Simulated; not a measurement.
## C3H6FGaO: where a starting geometry ends

The starting geometry of this gas-phase singlet was optimised with GFN2-xTB.

```xyz
12

C     3.4312    0.0962   -0.2834
C    -1.3617   -0.6112   -1.1407
C    -0.8153    0.5735   -0.9156
F    -2.4275   -0.7356   -1.9601
Ga    1.7720    0.7187    0.7100
O     0.2315    0.7621   -0.0950
H     3.6359    0.7917   -1.1005
H     4.3084    0.0352    0.3593
H     3.2300   -0.8866   -0.7160
H     1.4726    1.2686    2.1279
H    -1.0363   -1.5503   -0.7195
H    -1.2143    1.4655   -1.3869
```

Task: Predict what it relaxes into with B3LYP/def2-SVP.

Result: It keeps its bonds.

The energy falls by 0.30 eV over 35 steps:

```json
{"step": "1", "E − E(last) (eV)": "0.303"}
{"step": "5", "E − E(last) (eV)": "0.089"}
{"step": "9", "E − E(last) (eV)": "0.015"}
{"step": "12", "E − E(last) (eV)": "0.013"}
{"step": "16", "E − E(last) (eV)": "0.009"}
{"step": "20", "E − E(last) (eV)": "0.005"}
{"step": "24", "E − E(last) (eV)": "0.002"}
{"step": "27", "E − E(last) (eV)": "0.001"}
{"step": "31", "E − E(last) (eV)": "0.000"}
{"step": "35", "E − E(last) (eV)": "0.000"}
```

Final geometry (Å):

```xyz
12

C     2.8924    0.0189   -0.4460
C    -0.7681   -0.6828   -1.0954
C    -0.7373    0.6108   -0.7476
F    -1.4905   -1.0978   -2.1532
Ga    1.6803    0.9637    0.7839
O    -0.0736    1.1191    0.3070
H     3.8080    0.6101   -0.6048
H     3.1914   -0.9488   -0.0111
H     2.4032   -0.1669   -1.4131
H     1.9026    1.6642    2.1609
H    -0.2533   -1.4929   -0.5697
H    -1.3286    1.3302   -1.3314
```

The end wasn't checked by frequencies. Run with an electronic-structure code, 5 min on 2 threads of AMD EPYC (Zen 3), with other jobs on the host.
